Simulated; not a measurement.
Cost and result for the atomization energy of `[NH2][GeH]1[NH]C[O]1` (11 atoms, 11 bonds).

```xyz
11

N    -0.028    1.379   -1.653
Ge   -0.572    0.521   -0.173
N     0.720   -0.081    1.007
C     0.273   -1.455    0.743
O    -0.640   -1.277   -0.332
H    -0.411    2.278   -1.888
H     0.907    1.243   -2.000
H    -1.867    1.214    0.290
H     0.741    0.196    1.978
H    -0.223   -1.918    1.608
H     1.100   -2.100    0.420
```

Charge 0, multiplicity 1. Correlated methods include outer-core shells of Ge, which these sets cover unevenly. Scalar relativity is left out up to krypton. Geometry: relaxed with PBE0-D4/def2-TZVP. It is one conformer, not always the lowest. Program: an electronic-structure code. All runs use 4 threads of an Arm Neoverse V1 on a shared host. Times are those of one run each, without the atoms' runs, and a repeat can differ threefold. Electronic energies, without spin–orbit coupling; frozen cores. CCSD(T)/CBS adds CCSD(T) − MP2 in def2-TZVPP to the MP2 limit, and its time is that of the two runs behind it. T1 = 0.012. With those shells the extrapolation isn't a true limit. B3LYP takes the VWN-RPA correlation (the form of Gaussian; ORCA's B3LYP/G).

CCSD(T)/CBS is a level of theory with its own doubt, some kJ/mol a heavy atom from the limit and from the frozen cores, so smaller differences don't rank the functionals.

```csv
level,functions,wall time
PBE-D4/def2-TZVPP (with forces),256,2.7 s
PBE0-D4/def2-TZVPP,256,3.3 s
B3LYP-D4/def2-TZVPP (with forces),256,5 s
r2SCAN-D4/def2-TZVPP (with forces),256,5.5 s
B2PLYP/def2-TZVPP,256,6.5 s
ωB97X-V/def2-TZVPP,256,8.5 s
ωB97M-V/def2-TZVPP (with forces),256,13 s
MP2/def2-QZVPP,497,26 s
CCSD(T)/def2-TZVPP,256,4.2 min
CCSD(T)/CBS(def2),–,4.7 min
```

(1) What atomization energy does each give, and how far from CCSD(T)/CBS? (Estimate.)

Results:

(1) Computed: 
```
                             level  atomization (kcal/mol)  difference from CCSD(T)/CBS  per bond
   PBE-D4/def2-TZVPP (with forces)                   952.7                         21.3       1.9
                PBE0-D4/def2-TZVPP                   927.0                         -4.4      -0.4
 B3LYP-D4/def2-TZVPP (with forces)                   926.6                         -4.8      -0.4
r2SCAN-D4/def2-TZVPP (with forces)                   925.5                         -5.9      -0.5
                 B2PLYP/def2-TZVPP                   917.6                        -13.8      -1.3
                ωB97X-V/def2-TZVPP                   935.5                          4.1       0.4
  ωB97M-V/def2-TZVPP (with forces)                   930.3                         -1.1      -0.1
                    MP2/def2-QZVPP                   937.3                          5.9       0.5
                CCSD(T)/def2-TZVPP                   902.2                        -29.2      -2.7
                 CCSD(T)/CBS(def2)                   931.4                          0.0       0.0
```

From PBE to PBE0 (25 % exact exchange), in def2-TZVPP and without D4, the atomization energy moves by −24.8 kcal/mol: exact exchange takes away binding that semilocal exchange gives to molecules. In def2-TZVPP, CCSD(T) changes the Hartree–Fock value by +295.1 kcal/mol (the triples alone add +18.0 kcal/mol) and MP2 changes it by +312.9 kcal/mol; breaking electron pairs costs correlation energy, which Hartree–Fock lacks. The D4 term adds +8.5 kcal/mol with B3LYP and +4.4 kcal/mol with PBE0; it sums over pairs of atoms, weighted by their polarisabilities, and B3LYP, whose exchange is more repulsive, gets the larger term.

For some Ge, Se and Sn compounds the MP2-based and the directly extrapolated limit differ by 10 to 25 kJ/mol.
